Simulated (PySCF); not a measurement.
## Removing the step error of a finite difference

System: C₂H₇MgNO (SMILES C[N](C)[Mg][OH]), singlet, at a GFN2-xTB geometry (such geometries of metal compounds can be far from the true shape). Level: PySCF with CAMB3LYP/6-31G, polarisability. Sums are taken with unrounded values, so a last digit can differ.

Second differences of the energy in a field along z gave a polarisability along z of 57.802 bohr³ at step 0.02 and 82.028 bohr³ at step 0.05 (atomic units).

Problem. Extrapolate to zero step.

Solution. The leading error of a symmetric difference goes as h², so A(h) = A0 + c h². Then c = (82.028 - (57.802))/(0.05² - 0.02²) = 11500 (atomic units) and A0 = 57.802 - c × 0.02² = 53.188 bohr³. The analytic value from the same program and level is 56.318 bohr³: the smaller step missed it by 1.484, the extrapolation by -3.130. Here the extrapolation doesn't help: a field of 0.05 is so strong for this molecule that orders beyond h² matter, and two steps can't remove them. SCF noise is far too small to explain the miss.
